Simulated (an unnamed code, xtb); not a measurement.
PBE against PBE0 for Si(Vi)(OMe)3, multiplicity 1. Each level is taken at its own relaxed geometries (xtb for GFN2-xTB; the unnamed code for the rest; where no basis is named, def2-SVP; DFT functionals carry a dispersion term only where D3 is named).

The structure compared is the lowest at PBE0 among those that both levels reach and that pass the checks made (modes over 15 cm⁻¹, clear bonding, no singlet with degenerate open orbitals and, where defined, T1 under 0.022 for singlets or 0.03 for open shells and <S²> within 0.1 of the pure value). Its geometry at PBE:

```xyz
21

C      0.9719    -1.9237    -1.9923
C      0.1091    -0.9200    -1.7312
Si    -0.1181    -0.1718    -0.0411
O      0.0792     1.4938    -0.0891
C      1.1830     2.1691    -0.6592
O      0.9668    -0.9549     0.9514
C      0.9598    -0.8868     2.3667
O     -1.6311    -0.3858     0.6248
C     -2.7744     0.4189     0.4133
H      1.5990    -2.3560    -1.1943
H      1.0856    -2.3545    -3.0029
H     -0.4980    -0.5191    -2.5652
H      0.9112     3.2344    -0.8135
H      2.0751     2.1362     0.0068
H      1.4825     1.7441    -1.6451
H     -0.0633    -1.0223     2.7812
H      1.3552     0.0874     2.7340
H      1.6105    -1.6933     2.7638
H     -2.5143     1.4951     0.3089
H     -3.4578     0.3057     1.2813
H     -3.3319     0.1038    -0.4986
```
Charge 0, spin multiplicity 1.

```tsv
quantity	GFN2-xTB	PBE	PBE0
C=C[Si](OC)(OC)OC (C1) above C=C[Si](OC)(OC)OC (C1) [another conformation, C–O–Si–O torsions 15/53/61/63/104/178° against 35/43/68/72/155/176°] (kcal/mol)	-	0.5	___
C=C[Si](OC)(OC)OC (C1) above C=C[Si](OC)(OC)OC (C1) [another conformation, C–C–Si–O torsions 23/93/145° against 2/116/126°] (kcal/mol)	-0.7	1.4	___
C=C[Si](OC)(OC)OC (C1) above C=C[Si](OC)(OC)OC (C1) [another conformation, C–C–Si–O torsions 21/97/145° against 2/116/126°] (kcal/mol)	-0.7	0.1	___
mean C–C bond (Å)	1.323	1.349	___
mean C–H bond (Å)	1.089	1.110	___
mean C–Si bond (Å)	1.885	1.862	___
mean O–C bond (Å)	1.402	1.415	___
mean O–Si bond (Å)	1.629	1.670	___
highest mode (cm⁻¹)	3125	3151	3246
harmonic zero-point energy (kcal/mol)	103.99	103.83	107.63
```

**Question.** Estimate the withheld PBE0 values from the levels shown.

**Answer.** 
- C=C[Si](OC)(OC)OC (C1) above C=C[Si](OC)(OC)OC (C1) [another conformation, C–O–Si–O torsions 15/53/61/63/104/178° against 35/43/68/72/155/176°] (kcal/mol), PBE0: 0.6
- C=C[Si](OC)(OC)OC (C1) above C=C[Si](OC)(OC)OC (C1) [another conformation, C–C–Si–O torsions 23/93/145° against 2/116/126°] (kcal/mol), PBE0: 1.6
- C=C[Si](OC)(OC)OC (C1) above C=C[Si](OC)(OC)OC (C1) [another conformation, C–C–Si–O torsions 21/97/145° against 2/116/126°] (kcal/mol), PBE0: 0.2
- mean C–C bond (Å), PBE0: 1.339
- mean C–H bond (Å), PBE0: 1.102
- mean C–Si bond (Å), PBE0: 1.852
- mean O–C bond (Å), PBE0: 1.401
- mean O–Si bond (Å), PBE0: 1.652

PBE − PBE0: C=C[Si](OC)(OC)OC (C1) above C=C[Si](OC)(OC)OC (C1) [another conformation, C–O–Si–O torsions 15/53/61/63/104/178° against 35/43/68/72/155/176°] (kcal/mol) -0.1; C=C[Si](OC)(OC)OC (C1) above C=C[Si](OC)(OC)OC (C1) [another conformation, C–C–Si–O torsions 23/93/145° against 2/116/126°] (kcal/mol) -0.2; C=C[Si](OC)(OC)OC (C1) above C=C[Si](OC)(OC)OC (C1) [another conformation, C–C–Si–O torsions 21/97/145° against 2/116/126°] (kcal/mol) -0.1; mean C–C bond (Å) +0.011; mean C–H bond (Å) +0.009; mean C–Si bond (Å) +0.010; mean O–C bond (Å) +0.014; mean O–Si bond (Å) +0.018; highest mode (cm⁻¹) -95; harmonic zero-point energy (kcal/mol) -3.80.

A dash: that level gave no like point that passes the checks.

Energy differences are electronic, without zero-point terms. The ab initio and DFT runs are restricted. Only some starts were tried; other isomers or loose complexes may lie lower. Modes are matched by rank, not by symmetry. 

PBE0 is itself an approximate functional, so these are differences between two approximations. Differences are taken before rounding.
Bonds are judged by distance (1.2 times the sum of covalent radii, 1.32 for bridging hydrogen, 1.5 where pieces are held stiffly; atoms across a flat four-ring of two O, N, S or halogen bridges, and doubly bridged s-block atoms, are not joined).
